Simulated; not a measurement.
`C/N=C\[SiH3]` + `NCF` → `CNCF` + `N=C[SiH3]`  (substitution at a C–N bond)

Calculated with an electronic-structure code (gas phase, PBE0-D4/def2-TZVP geometries, no zero-point term in ΔE). CCSD(T)/CBS adds triple-zeta CCSD(T) − MP2 to the extrapolated MP2 energy (def2 sets, frozen cores). Functionals use def2-TZVPP. B3LYP here is the variant with VWN-RPA as its local correlation; programs differ in this. One conformer a species, not always the lowest.

`C/N=C\[SiH3]`:

Cartesian coordinates in Å:
```
C 0.636 0.076 -1.524
N 1.315 -0.463 -0.378
C 0.733 -0.472 0.745
Si -1.012 0.157 1.182
H 1.236 0.890 -1.939
H 0.579 -0.697 -2.296
H -0.379 0.452 -1.326
H 1.313 -0.899 1.571
H -2.062 -0.576 0.426
H -1.154 1.611 0.904
H -1.207 -0.080 2.635
```

`NCF`:

Cartesian coordinates in Å:
```
N 0.634 0.602 -0.183
C -0.231 -0.377 0.326
F -1.302 -0.686 -0.530
H 1.091 0.315 -1.037
H 0.179 1.493 -0.322
H 0.309 -1.312 0.486
H -0.680 -0.035 1.261
```

`CNCF`:

Z-matrix (Å, degrees):
```
C
N 1 1.449
H 1 1.096 2 113.8
H 1 1.093 2 109.0 3 120.6
H 1 1.091 2 109.5 3 -121.9
C 2 1.397 1 116.4 3 -64.1
H 2 1.010 1 112.3 3 66.8
F 6 1.411 2 113.7 1 63.1
H 6 1.092 2 110.4 1 -177.9
H 6 1.093 2 110.2 1 -55.3
```

`N=C[SiH3]`:

Cartesian coordinates in Å:
```
N -0.436 0.420 -1.602
C -0.674 0.103 -0.396
Si 0.761 -0.206 0.792
H -1.300 0.557 -2.132
H -1.702 -0.001 -0.013
H 0.656 -1.591 1.326
H 0.648 0.733 1.941
H 2.047 -0.015 0.084
```

Task: Is it downhill or uphill in electronic energy at CCSD(T)/CBS, and by how much? (Estimate.)

Result: Computed: Uphill: ΔE = +10.1 kJ/mol.

Task: What do these levels give: PBE-D4, revPBE-D4, BLYP-D4, r2SCAN-D4, B3LYP-D4, r2SCANh-D4, CAM-B3LYP-D4, revPBE, BLYP, r2SCANh, RPA@PBE/def2-TZVPP, MP2/CBS(def2)? (Best estimate.)

Result: the program gave: PBE-D4 17.5, revPBE-D4 16.9, BLYP-D4 14.6, r2SCAN-D4 15.8, B3LYP-D4 12.8, r2SCANh-D4 15.0, CAM-B3LYP-D4 10.5, revPBE 13.9, BLYP 11.4, r2SCANh 14.5, RPA@PBE/def2-TZVPP 5.5, MP2/CBS(def2) 12.2 kJ/mol.

Largest T1 diagnostic among the species: 0.012.

From BLYP to BHLYP (50 % exact exchange), in def2-TZVPP and without D4, ΔE moves by −3.7 kJ/mol. At CCSD(T), def2-SVP lies −4.3 kJ/mol from the extrapolated value and def2-TZVPP −0.2 kJ/mol.

Wall-clock times of runs on species here (7 to 11 atoms): revPBE-D4/def2-TZVPP single point (4 runs), 0.85 to 2.8 s each; PBE-D4/def2-TZVPP single point (4 runs), 1.1 to 3.6 s each; CCSD(T)/def2-SVP single point (4 runs), 0.75 to 4.7 s each; r2SCAN-D4/def2-TZVPP single point (4 runs), 1.9 to 7.5 s each; PBE0-D4/def2-TZVP relaxation (4 runs), 8 to 32 s each; PBE0-D4/def2-TZVP vibrational analysis (4 runs), 32 s to 3.1 min each. They ran on 2 threads of various AMD EPYC and Arm Neoverse processors. The hosts were shared with other jobs. The program was a development build.
